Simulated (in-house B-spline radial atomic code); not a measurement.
Ionisation energies along the 47-electron series, configuration [Kr] 4d10 4f1, as differences of self-consistent energies. NIST's values go from ground level to ground level; the uncertainty of those that are theory runs from under 0.1 % in few-electron ions to several per cent in heavy many-electron ones. Computed with a B-spline radial code for spherical atoms: non-relativistic Hartree-Fock, average of the configuration, point nuclei.

For ions that NIST doesn't list, the configuration is carried over from the isoelectronic series.

This level leaves out relativity, spin-orbit splitting included, which matters for heavy ions.

```csv
ion,configuration after,ionisation energy (eV),IE/(q+1)² (eV),-ε less Coulomb ΔSCF (eV),tabulated value (eV),tabulated kind,computed minus tabulated (eV)
Pu47+,[Kr] 4d10,2414.6,1.048,2.3474,2390,tabulated theory,25
Am48+,[Kr] 4d10,2509.1,1.045,2.3567,2480,tabulated theory,29
Cm49+,[Kr] 4d10,?,?,?,?,tabulated theory,?
Bk50+,[Kr] 4d10,2703.1,1.0393,2.3744,2670,tabulated theory,33
Cf51+,[Kr] 4d10,2802.7,1.0365,2.3828,2750,tabulated theory,53
Es52+,[Kr] 4d10,2904.0,1.0338,2.3909,2850,tabulated theory,54
Fm53+,[Kr] 4d10,?,?,?,?,tabulated theory,?
Md54+,[Kr] 4d10,3111.8,1.0287,2.4065,3050,tabulated theory,62
No55+,[Kr] 4d10,3218.2,1.0262,2.4139,3140,tabulated theory,78
Lr56+,[Kr] 4d10,3326.4,1.0238,2.421,3250,tabulated theory,76
Rf57+,[Kr] 4d10,?,?,?,-,-,-
Db58+,[Kr] 4d10,3547.8,1.0192,2.4348,-,-,-
Sg59+,[Kr] 4d10,3661.1,1.017,2.4414,-,-,-
```

Problem. Fill in the row of Cm49+.

Solution. ionisation energy (eV): 2605.2; IE/(q+1)² (eV): 1.0421; -ε less Coulomb ΔSCF (eV): 2.3657; tabulated value (eV): 2580; computed minus tabulated (eV): 25.

Problem. Fill in the row of Fm53+.

Solution. ionisation energy (eV): 3007.0; IE/(q+1)² (eV): 1.0312; -ε less Coulomb ΔSCF (eV): 2.3988; tabulated value (eV): 2950; computed minus tabulated (eV): 57.

Problem. Fill in the row of Rf57+.

Solution. ionisation energy (eV): 3436.2; IE/(q+1)² (eV): 1.0215; -ε less Coulomb ΔSCF (eV): 2.428.

Time and hardware: 26 timed runs behind this needed 0.04 to 0.17 s of wall time each (median 0.07 s), on one thread (processor not recorded).
